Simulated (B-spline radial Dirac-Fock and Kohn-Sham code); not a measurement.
# Magnetic form factor of the 4d shell of Np⁵⁶⁺

System: Np⁵⁶⁺ in the configuration [Kr] 4d1.

Level of theory: Dirac-Fock orbitals of the configuration average with a finite nucleus; an atomic code on a B-spline grid. ⟨j_K⟩ is the integral of the 4d radial density with the spherical Bessel function j_K(4πsr), s = sin θ/λ.

```csv
s (Å⁻¹),⟨j0⟩,⟨j2⟩,⟨j4⟩
0,1.0000,0.0000,0.0000
0.05,0.9981,0.0008,0.0000
0.1,0.9925,0.0030,0.0000
0.15,0.9832,0.0067,0.0000
0.2,0.9703,0.0118,0.0000
0.25,0.9540,0.0182,0.0001
0.3,0.9343,0.0259,0.0002
0.35,0.9115,0.0348,0.0004
0.4,0.8859,0.0446,0.0008
0.45,0.8575,0.0554,0.0012
0.5,0.8267,0.0669,0.0018
0.6,0.7591,0.0915,0.0035
0.7,0.6854,0.1171,0.0062
0.8,0.6079,0.1426,0.0100
0.9,0.5292,0.1668,0.0150
1,0.4514,0.1884,0.0213
1.1,0.3766,0.2066,0.0289
1.2,0.3066,0.2208,0.0375
1.4,0.1857,0.2355,0.0574
1.6,0.0952,0.2318,0.0787
```

Radial moments of the shell: ⟨r²⟩ = 0.1020, ⟨r⁴⟩ = 0.01511, ⟨r⁶⟩ = 0.002910 in powers of bohr.

Values without a named source are computed, but for edge energies of neutral atoms, which are taken from tables.
